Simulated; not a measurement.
The numbers below are computed, except where a source is named.
Bk-, configuration [Rn] 5f10 7s2.

Code: a radial shooting solver on a logarithmic mesh with Libxc functionals. Model: scalar-relativistic Kohn-Sham, LDA (Slater exchange, VWN5 correlation), spin-polarised, spherical densities, point nucleus; open shells are filled with parallel spins first (spin-orbit coupling, left out, can overturn this in heavy ions); hard spherical wall at 2 bohr.

Energy parts (eV):
| part | energy |
|---|---|
| total | -871630.44 |
| kinetic | 1056416.54 |
| electron-nucleus | -2246545.91 |
| Hartree | 332433.21 |
| exchange-correlation | -13934.28 |

Orbitals (lengths in bohr, moments of r in powers of bohr; r(max) is where P^2 peaks; r(90%) holds 90 % of the orbital's charge):
orbital  occ.  eigenvalue (eV)    r(max)  r(90%)
1s down     1        -132153.6  0.007341  0.0234
1s up       1        -132153.6  0.007341  0.0234
2s up       1        -25127.29   0.04438  0.0827
2s down     1        -25127.26   0.04438  0.0827
2p up       3        -20415.63   0.03858  0.0819
2p down     3        -20415.60   0.03858  0.0819
3s up       1        -6363.216    0.1261   0.201
3s down     1        -6362.721    0.1261   0.201
3p up       3        -5073.283    0.1304   0.213
3p down     3        -5072.766    0.1304   0.213
3d up       5        -4050.762    0.1068   0.200
3d down     5        -4050.342    0.1068   0.200
4s up       1        -1586.442    0.2802   0.420
4s down     1        -1586.071    0.2802   0.420
4p up       3        -1166.980    0.3025   0.461
4p down     3        -1166.640    0.3025   0.461
4d up       5        -778.6130    0.3052   0.488
4d down     5        -778.2403    0.3052   0.488
4f up       7        -377.6536    0.2622   0.498
4f down     7        -377.1320    0.2622   0.497
5s up       1        -281.4515    0.5761   0.857
5s down     1        -279.8758    0.5756   0.856
5p up       3        -151.0774    0.6462   0.990
5p down     3        -149.1085    0.6454   0.989
5d up       5         -24.8930    0.7325    1.20
5d down     5         -22.6329    0.7312    1.20
6s up       1          34.1209     1.217    1.59
6s down     1          36.2063     1.218    1.59
6p up       3          77.1110     1.344    1.65
6p down     3          78.9605     1.346    1.65
5f up       7          89.7533    0.9546    1.49
5f down     3          92.0790    0.9546    1.49
6d up       0         134.8796     1.450    1.69
6d down     0         136.5153     1.452    1.69
6f up       0         215.6358     1.545    1.71
6f down     0         217.2301     1.546    1.71
7s up       1         225.8958     1.617    1.75
7s down     1         227.5450     1.618    1.75
7p up       0         285.4252     1.653    1.76
7p down     0         287.0815     1.653    1.76

The highest occupied level is 7s down at 227.54 eV. The configuration is held as typed, so some empty levels lie below it. The density falls to 0.001 e/bohr^3 at r = 1.98 bohr. The pressure on the wall is 38700 GPa.

Run time: the calculation behind this took 0.33 s of wall time on one thread (processor not recorded).
